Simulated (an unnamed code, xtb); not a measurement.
**Two structures of CH5MoNO3**

Structure a: a singlet given by its coordinates. Structure b: a triplet given by its coordinates. Both are isolated molecules in the gas phase, relaxed with PBE0-D4/def2-SVP.

a (Å):

```csv
atom,x (Å),y (Å),z (Å)
C,-1.6954,-0.2963,-0.0613
Mo,0.7694,1.0292,1.2223
N,1.0250,2.9211,1.4677
O,-0.8690,0.7233,0.4122
O,1.9983,0.4316,0.2455
O,0.8047,0.2722,2.7214
H,-1.9789,-0.9854,0.7526
H,-1.1944,-0.8742,-0.8568
H,-2.6133,0.1487,-0.4779
H,0.8391,3.4046,2.3424
H,1.5656,3.5023,0.8327
```

Close contacts (Å): C1–O4 1.40, Mo2–N3 1.92, Mo2–O4 1.85, Mo2–O5 1.68, Mo2–O6 1.68, C1–H7 1.10, C1–H8 1.10, C1–H9 1.10, Mo2–H10 2.63, Mo2–H11 2.63, N3–H10 1.02, N3–H11 1.02.

b (Å):

```xyz
11

C    -0.3938    0.1280   -1.9525
Mo    0.3001    0.7698    0.9682
N     0.4153   -1.0807    1.4775
O     0.1370    0.8582   -0.8841
O    -1.3545    0.9281    1.9465
O     1.4954    1.6794    1.7145
H    -0.5671   -0.9268   -1.6765
H     0.3019    0.1628   -2.8067
H    -1.3532    0.5691   -2.2701
H    -0.0905   -1.4391    2.2865
H     1.1748   -1.7057    1.2171
```

Close contacts (Å): C1–O4 1.40, Mo2–N3 1.92, Mo2–O4 1.86, Mo2–O5 1.93, Mo2–O6 1.68, C1–H7 1.10, C1–H8 1.10, C1–H9 1.10, Mo2–H10 2.60, Mo2–H11 2.64, N3–H10 1.02, N3–H11 1.02.

Problem. Estimate which is lower in electronic energy at CCSD(T)/def2-SVP + ΔMP2/def2-TZVPP, and by roughly how much.

Solution. The CCSD(T)/def2-SVP + ΔMP2/def2-TZVPP calculation puts structure a lower, by 327.4 kJ/mol.

How the difference moves with the method:

```tsv
level	geometry	E(b) − E(a) (kJ/mol)	departure from the last row (kJ/mol)	job, with rough time for the two
PBE0-D4/def2-SVP	PBE0-D4/def2-SVP	+304.1	−23.4	optimisation, 5 min
HF/def2-SVP	PBE0-D4/def2-SVP	+102.6	−224.8	part of the CCSD(T) run
MP2/def2-SVP	PBE0-D4/def2-SVP	+436.0	+108.6	part of the CCSD(T) run
CCSD(T)/def2-SVP	PBE0-D4/def2-SVP	+324.8	−2.6	single point
CCSD(T)/def2-SVP + ΔMP2/def2-TZVPP	PBE0-D4/def2-SVP	+327.4		single point, 9.4 min
```

The levels shown agree on the order. The largest departure from CCSD(T)/def2-SVP + ΔMP2/def2-TZVPP is that of HF/def2-SVP, 224.8 kJ/mol. No reliable frequencies are at hand for b, so it isn't confirmed as a minimum. Levels run at GFN2-xTB geometries aren't shown. The last row adds to CCSD(T) the change of the MP2 difference between the two basis sets, here +2.6 kJ/mol.

The T1 diagnostic of structure a is large, so the coupled-cluster value is less sure. Open shells are spin-unrestricted. The correlated steps freeze 5 core orbitals. Atoms past krypton carry core potentials in the def2 sets and no spin–orbit term is included. Run with the unnamed code, xtb 6.7.1; the last row on 2 threads of Arm Neoverse V2 on a shared host.

Wall times with 11 atoms in the input: unnamed code (9 runs), 0.52 s to 6.3 min each. They ran on 2 threads of Arm Neoverse V2. Each time covers all that its run computed. The machines were shared, so the times are rough. The unnamed code was a development build.
